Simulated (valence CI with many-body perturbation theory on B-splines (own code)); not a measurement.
Values are calculated unless marked as measured or tabulated.
# Th¹⁷⁺ in three bases

Method: valence CI with perturbative core correlation (CI+MBPT): five valence electrons over a frozen Dirac-Fock core [Xe] 4f14, a basis of 7 s, 7 p, 8 d, 6 f, 4 g, 1 h functions for each j, with the one-electron correlation potential Σ1 (screened to all orders), the two-electron term Σ2, the three-electron term Σ3, Breit, model QED; selected single and double excitations, second order for the rest, scaled by the run's own slope (own B-spline code, finite nucleus).

No measured spectrum was set against this ion. As an estimate, terms of the open shell hold to 2 to 4 % of their energy, and close levels can change places. Among the levels kept, up to 380 cm⁻¹ of a level comes from second order outside the variational space, and about a tenth of that is noise between levels of different J, which matters for small intervals. Only levels of the ground parity were solved; by the run's estimate the other parity begins above the list, which can be wrong where configurations are misplaced.

The reference run has the lowest level (5d3/2^4 5d5/2) J=5/2 and an ionisation energy of 389.548 eV. Its largest variational space holds 19998 state functions.

Levels are named by their leading jj configuration (3d3/2^4 stands for four electrons in 3d with j = 3/2), which in mixed levels can hold well under half, so a name can repeat and another be missing. Letters in brackets count levels of one name in rising energy.

Changed runs:
A. basis 6 s, 6 p, 5 d, 5 f, 1 g
B. basis 5 s, 5 p, 4 d, 4 f

Excitation energies of the reference run in cm⁻¹, and shifts in cm⁻¹:

```
                      Level  Reference       A       B
(5d3/2^3 5d5/2^2) J=5/2 [a]      45947    -170    -299
(5d3/2^3 5d5/2^2) J=7/2 [a]      65843     -13    +601
(5d3/2^3 5d5/2^2) J=3/2 [a]      67849    +6.9    +520
   (5d3/2^3 5d5/2^2) J=11/2      70382     +68    +650
    (5d3/2^3 5d5/2^2) J=9/2      76047     +27    +907
(5d3/2^3 5d5/2^2) J=5/2 [b]      79591     +14    +984
    (5d3/2^3 5d5/2^2) J=1/2      83067     +46    +914
(5d3/2^3 5d5/2^2) J=7/2 [b]      88496    +123   +1437
(5d3/2^3 5d5/2^2) J=3/2 [b]     109750    +200   +1458
(5d3/2^2 5d5/2^3) J=5/2 [a]     112137     -92    +172
(5d3/2^2 5d5/2^3) J=7/2 [a]     123438    -112    +553
   (5d3/2^2 5d5/2^3) J=11/2     126682     -21    +564
     Ionisation energy (eV)    389.548  -0.075  -0.186
```

Cost: 3 timed runs behind this needed 2.5 to 7.2 min of wall time each, on one thread of Arm Neoverse N1. The hosts were shared with other jobs, which can slow a run.
